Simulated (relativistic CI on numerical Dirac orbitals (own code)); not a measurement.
# Forbidden lines of Mt⁸⁰⁺

Calculated at this level of theory: Dirac-Coulomb-Breit CI, separate exchange-only KLI orbitals for each configuration, model QED, unscaled Slater integrals (own radial code, finite nucleus).

Configurations in the expansion (outside the closed core [Ar]): 3d10 4s, 3d10 4p, 3d10 4d, 3d10 4f, 3d10 5s, 3d10 5p, 3d10 5d, 3d10 5f, 3d9 4s2, 3d10 5g, 3d9 4p2, 3d8 4s 4p2, 3d10 6s, 3d9 4p 4d, 3d9 4s 4p, 3d10 6p, 3d8 4s 4d2, 3d9 4p 4f, 3d10 6d, 3d10 6f, 3d9 4d2, 3d8 4s 4f2, 3d9 4s 4d, 3d9 4d 4f, 3d10 7s, 3d9 4f2, 3d9 4s 4f, 3d10 8s, 3d8 4s2 4p, 3d8 4s2 4d, 3d9 4s 5s, 3d8 4s2 4f, 3d9 4s 5p, 3d8 4s 4p 4d, 3d9 4s 5d, 3d8 4s 4p 4f. Levels of other configurations are missing.

```
λ vac (Å)                Lower                     Upper  Type   A (s⁻¹)  log gf
   2.1978   3d10 4s 2S_1/2 [1]    3d9 4s 4d 2D_3/2 [141]    E2  1.32e+11   -3.42
   2.2026  3d10 4p 2P°_1/2 [2]   3d9 4p 4d 4F°_5/2 [180]    E2  1.00e+11   -3.36
   2.2035   3d10 4s 2S_1/2 [1]    3d9 4s 4d 4D_5/2 [137]    E2  1.20e+11   -3.28
   2.3660   3d10 4d 2D_5/2 [5]      3d9 4d2 2D_5/2 [366]    E2  1.11e+11   -3.25
   2.3708   3d10 4d 2D_5/2 [5]      3d9 4d2 2P_3/2 [365]    E2  6.17e+11   -2.68
   2.3714   3d10 4d 2D_5/2 [5]      3d9 4d2 4F_9/2 [363]    E2  1.41e+11   -2.92
   2.3730   3d10 4s 2S_1/2 [1]     3d9 4s 4d 2D_5/2 [75]    E2  1.18e+11   -3.22
   2.3731   3d10 4s 2S_1/2 [1]     3d9 4s 4d 2D_3/2 [74]    E2  4.21e+11   -2.85
   2.3742   3d10 4d 2D_5/2 [5]      3d9 4d2 2F_7/2 [359]    E2  1.49e+11   -3.00
   2.3765   3d10 4d 2D_5/2 [5]      3d9 4d2 2G_9/2 [356]    E2  2.64e+11   -2.65
   2.3768  3d10 4p 2P°_1/2 [2]   3d9 4p 4d 2F°_5/2 [102]    E2  4.75e+11   -2.62
   2.3772  3d10 4p 2P°_1/2 [2]   3d9 4p 4d 2P°_3/2 [100]    E2  4.81e+11   -2.79
   2.3782   3d10 4s 2S_1/2 [1]     3d9 4s 4d 2D_5/2 [69]    E2  3.72e+11   -2.72
   2.9785  3d10 4f 2F°_5/2 [6]   3d9 4s 4f 2H°_9/2 [188]    E2  7.62e+10   -2.99
   2.9789  3d10 4f 2F°_7/2 [7]  3d9 4s 4f 2H°_11/2 [197]    E2  7.82e+10   -2.90
   2.9814   3d10 4d 2D_5/2 [5]    3d9 4s 4d 2G_9/2 [136]    E2  7.96e+10   -2.97
   2.9852  3d10 4p 2P°_3/2 [3]    3d9 4s 4p 2F°_7/2 [62]    E2  7.99e+10   -3.07
   3.3025   3d10 4s 2S_1/2 [1]       3d9 4s2 2D_5/2 [13]    E2  7.55e+10   -3.13
   3.3071  3d10 4f 2F°_7/2 [7]  3d9 4s 4f 2H°_11/2 [125]    E2  8.83e+10   -2.76
   3.3123  3d10 4f 2F°_5/2 [6]   3d9 4s 4f 2H°_9/2 [114]    E2  7.17e+10   -2.93
```

Terms are leading LS components. Brackets give the number of a level in order of energy, since labels repeat. The list gives strong lines, with weight on those to low levels, among the lowest 400 of 4281 levels, so that lines to higher ones, which can be the strongest, are missing. Levels whose partners in the same complex of configurations lie outside the list can be far off, and so can their lines. Rates are taken at the computed energies, electric ones in the length gauge.

At this charge energies of transitions that change n are usually good to better than 1 %, and those within a shell (Δn = 0) to a few per cent.

LS names give the leading component of a level, which can be under half, so a name can repeat, a term be missing and a line seem to break the LS rules.

Timing: the calculation behind this took 7.4 s of wall time on one thread (processor not recorded).
